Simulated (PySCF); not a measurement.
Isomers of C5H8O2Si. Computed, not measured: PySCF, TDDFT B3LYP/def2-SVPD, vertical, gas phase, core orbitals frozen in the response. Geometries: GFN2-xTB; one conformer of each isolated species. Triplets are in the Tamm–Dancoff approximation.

A. `O[Si@@]1(C2CC2)C=CO1`
B. `c1([SiH2]O)cc(oc1)C`
C. `Cc1occc1[SiH2]O`
D. `O=C(C[SiH2]O)C#CC`

Lowest singlet levels (six at most, fewer where fewer were computed) with oscillator strengths:

1. 311 nm (f 0.004); 271 nm (f 0.005); 227 nm (f 0.004); 225 nm (f 0.234); 201 nm (f 0.071); 180 nm (f 0.003); T1 3.51 eV
2. 235 nm (f 0.029); 209 nm (f 0.048); 204 nm (f 0.005); 193 nm (f 0.012); 190 nm (f 0.021); 185 nm (f 0.004); T1 3.83 eV
3. 238 nm (f 0.027); 211 nm (f 0.090); 204 nm (f 0.066); 196 nm (f 0.004); 187 nm (f 0.020); 185 nm (f 0.016); T1 3.86 eV
4. 233 nm (f 0.006); 213 nm (f 0.088); 210 nm (f 0.059); 195 nm (f 0.028); 189 nm (f 0.003); 184 nm (f 0.074); T1 3.90 eV

Question: Which spectrum belongs to which structure?

Answer: 1 = D, 2 = A, 3 = C, 4 = B.
- A: S1 at 5.28 eV, HOMO→LUMO (93%); Löwdin shares by element: HOMO carbon 56% or more, oxygen 33% or more; LUMO carbon 43% or more, oxygen 15% or more, silicon 14% (atoms not listed hold the other 28%); HOMO -6.41 and LUMO -0.38 eV.
- B: S1 at 5.33 eV, HOMO→LUMO (74%), HOMO→LUMO+1 (25%); Löwdin shares by element: HOMO carbon 79% or more (atoms not listed hold the other 21%); LUMO carbon 29% or more, silicon 19%, oxygen 10% or more (atoms not listed hold the other 42%); HOMO -6.31 and LUMO -0.34 eV.
- C: S1 at 5.21 eV, HOMO→LUMO (88%), HOMO→LUMO+1 (11%); Löwdin shares by element: HOMO carbon 79% or more (atoms not listed hold the other 21%); LUMO carbon 26% or more, silicon 19%, oxygen 11% or more (atoms not listed hold the other 44%); HOMO -6.30 and LUMO -0.49 eV.
- D: S1 at 3.98 eV, HOMO→LUMO (97%); Löwdin shares by element: HOMO oxygen 61% or more, carbon 26% or more; LUMO carbon 55% or more, oxygen 24% or more (atoms not listed hold the other 21%); HOMO -7.60 and LUMO -2.05 eV.
A and B have S1 within 0.06 eV of each other; their strongest listed levels stand at 5.94 eV (f 0.048) and 5.81 eV (f 0.088).
A and C have S1 within 0.07 eV of each other; their strongest listed levels stand at 5.94 eV (f 0.048) and 5.87 eV (f 0.090).
B and C have S1 within 0.12 eV of each other; their strongest listed levels stand at 5.81 eV (f 0.088) and 5.87 eV (f 0.090).

Cost: 4 timed runs behind this (TDDFT B3LYP/def2-SVPD; inputs of 16 atoms) took 63 s to 1.7 min of wall time each, on one thread of Arm Neoverse N1 or Arm Neoverse V1. The hosts were shared, so the times are rough.
